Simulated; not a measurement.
Results at the PBE0-D4/def2-TZVP geometry: HOMO energy (B3LYP/def2-TZVPP) -6.94 eV; LUMO energy (ωB97M-V/def2-TZVPP) 1.58 eV; HOMO energy (ωB97M-V/def2-TZVPP) -9.32 eV.

Each molecule was computed in one conformer, which needn't be the lowest.

**Question.** Which molecule gave them?
A. `C=CC[Si](Cl)(Cl)CC=C`
B. `C[Si](N)(F)Cl`
C. `N#C[Si](F)(F)F`
D. `F[Si](F)(F)F`

**Answer.** A. The others give `N#C[Si](F)(F)F`: -10.71, 0.85, -13.34; `F[Si](F)(F)F`: -12.45, 2.34, -15.29; `C[Si](N)(F)Cl`: -7.85, 2.09, -10.53.

B3LYP here is the variant with VWN-RPA as its local correlation; programs differ in this.

Wall times of runs on species here: PBE0-D4/def2-TZVP vibrational analysis (3 runs), 24 s to 3.4 min each. They ran on 4 threads of Arm Neoverse V2 (where recorded). Some shared hosts; development build.
